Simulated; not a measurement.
Program: an electronic-structure code.

Input:

```yaml
crystal:
  lattice:
    - [4.58, 0.0, 0.0]
    - [2.29, 3.966396, 0.0]
    - [0.0, 0.0, 18.58843]
  atoms:
    - { symbol: Be, position: [0.0, 0.0, 0.0537969] }
    - { symbol: Be, position: [0.5, 0.0, 0.0537969] }
    - { symbol: Be, position: [0.0, 0.5, 0.0537969] }
    - { symbol: Be, position: [0.5, 0.5, 0.0537969] }
    - { symbol: Be, position: [-0.1666667, 0.3333333, 0.1503201] }
    - { symbol: Be, position: [0.3333333, 0.3333333, 0.1503201] }
    - { symbol: Be, position: [-0.1666667, 0.8333333, 0.1503201] }
    - { symbol: Be, position: [0.3333333, 0.8333333, 0.1503201] }
    - { symbol: Be, position: [0.0, 0.0, 0.2468433] }
    - { symbol: Be, position: [0.5, 0.0, 0.2468433] }
    - { symbol: Be, position: [0.0, 0.5, 0.2468433] }
    - { symbol: Be, position: [0.5, 0.5, 0.2468433] }
    - { symbol: "N", position: [0.2549142, 0.4673706, 0.4146266] }
    - { symbol: O, position: [0.2549142, 0.4673706, 0.478107] }
basis:
  ecutwfc: 420.0
kpoints:
  mp_grid: { grid: [4, 4, 1] }
hamiltonian:
  xc: pbe
  dispersion: d3bj
scf:
  occupations: { method: fermi_dirac, width: 0.05 }
  lower_state_search: "off"
  max_iter: 53
md:
  timestep: 1
  n_steps: 25
  ensemble: nve
  initial_velocities: zero
  seed: 806062
  initial_site_velocities:
    - { site: 12, velocity: [0.002743, 0.0, -0.007536] }
    - { site: 13, velocity: [0.002743, 0.0, -0.007536] }
  constraints: [{ sites: [0, 1, 2, 3] }]
  friction: 0.01
```

Launched with:

```bash
$ dft run input.yaml --threads 1 --pin off --max-ram 3072MiB --backend cpu --events-out ev --progress --plain --runs-dir out
```

Task: What does the program answer?

Result: The program refused the input.

```
Error: invalid value for `md.friction`: only applies to ensemble: nvt_langevin or npt_langevin — drop it or switch ensemble
```

Cost: the PBE-D3(BJ) dynamics run behind this (14 atoms in its input) lasted 0.02 s of wall time on one thread of Arm Neoverse V1. The host was shared with other jobs. The program was a development build.
